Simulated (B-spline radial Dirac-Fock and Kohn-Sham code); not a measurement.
**How the binding energies of Es¹⁹⁺ add up**

System: the Es¹⁹⁺ ion in the configuration [Xe] 4f14 5d10 6s2; nuclear rms radius 5.8505 fm (A = 252).

Model: ΔSCF Dirac-Fock with Breit, self-energy and vacuum polarisation, finite nucleus, configuration average. Program: an atomic code on a B-spline grid. The model has no electron correlation. Energies are counted from the vacuum level.

All terms are in eV, carry their sign (relaxation lowers the binding energy) and add up to the binding energy; ⟨r⟩ is the mean radius of the orbital in the initial state.

```tsv
subshell	−ε (Koopmans)	relaxation	Breit	self-energy	vacuum polarisation	binding energy	⟨r⟩ (bohr)
K	139887.0	-102.76	-622.37	-463.33	129.64	138828.1	0.012
L1	27426.1	-57.64	-80.53	-79.84	21.85	27229.9	0.050
L2	26505.5	-64.13	-133.47	-10.13	3.37	26301.1	0.040
L3	20951.7	-56.35	-66.83	-7.42	-0.63	20820.4	0.052
M1	7487.8	-29.22	-16.53	-18.75	5.18	7428.5	0.131
M2	7066.8	-31.03	-27.68	-2.87	0.88	7006.1	0.123
M3	5750.5	-26.87	-12.99	-2.01	-0.20	5708.4	0.143
M4	5100.1	-30.81	-11.90	1.14	-0.23	5058.3	0.123
M5	4847.1	-29.49	-7.92	0.52	-0.21	4810.0	0.129
N1	2339.2	-10.40	-4.06	-5.13	1.43	2321.0	0.283
N2	2143.5	-10.67	-6.87	-0.67	0.23	2125.5	0.281
N3	1782.1	-8.70	-2.79	-0.45	-0.08	1770.1	0.317
N4	1474.7	-9.13	-2.22	0.37	-0.08	1463.6	0.311
N5	1409.7	-8.57	-1.22	0.21	-0.07	1400.0	0.322
N6	1004.1	-9.68	-0.27	0.35	-0.06	994.5	0.305
N7	986.4	-9.38	0.18	0.28	-0.06	977.4	0.310
O1	856.1	-2.13	-1.08	-1.39	0.39	851.9	0.571
O2	771.3	-2.08	-1.76	-0.14	0.05	767.3	0.587
O3	673.5	-1.55	-0.66	-0.09	-0.03	671.2	0.654
O4	542.7	-1.41	-0.43	0.12	-0.03	541.0	0.695
O5	526.9	-1.27	-0.20	0.08	-0.03	525.5	0.716
P1	399.6	-0.33	-0.36	-0.47	0.13	398.6	1.055
```

For the deepest level, K (1s), the Breit terms make up -0.448 % of the binding energy, QED -0.240 % and orbital relaxation -0.074 %.

Spin-orbit splittings: 2p 5480.7 eV, 3p 1297.7 eV, 3d 248.3 eV, 4p 355.4 eV, 4d 63.61 eV, 4f 17.07 eV, 5p 96.12 eV, 5d 15.51 eV.

Going to the tabulated ground configuration of the next ion removes an electron from P1 (6s), computed at 398.6 eV. NIST lists 398 ± 4 eV as the ionisation energy of this species (theoretical), -0.57 eV from the computed value, within the stated uncertainty.
